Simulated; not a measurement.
Ag4+, 43 electrons, occupied as [Kr] 4d7. Method: Dirac Kohn-Sham, PBEsol, spin-unpolarised, spherical densities, finite nucleus; open shells are shared between the two j in proportion to 2j + 1; Fermi nuclear charge, rms radius 4.5454 fm; computed with a radial shooting solver on a logarithmic mesh with Libxc functionals.

Normalised radial functions P(r) = r R(r) (large component), r in bohr:

```
   r/bohr * 3d3/2 (the largest magnitude, 1.73, reaches the edge; | marks zero)
 0.001071 *
 0.001395 *
 0.001802 *
 0.002346 *
 0.003055 *
 0.003946 *
 0.005138 *
  0.00669 *
 0.008711 *
  0.01125 *
  0.01465 *
  0.01908 |*
  0.02465 |*
  0.03209 | *
  0.04179 |   *
  0.05398 |      *
  0.07029 |           *
  0.09153 |                  *
   0.1192 |                            *
    0.154 |                                       *
   0.2005 |                                                 *
    0.261 |                                                      *
   0.3372 |                                                   *
   0.4391 |                                        *
   0.5717 |                         *
   0.7385 |            *
   0.9616 |    *
    1.252 |*
     1.63 *
    2.106 *
    2.743 *
    3.571 *
```

3d3/2: eigenvalue -419.96 eV, 0 radial nodes, <r> = 0.344 bohr, 90 % of the charge inside 0.544 bohr.

Timing: the run behind this took 0.1 s (wall time) on one thread (processor not recorded).
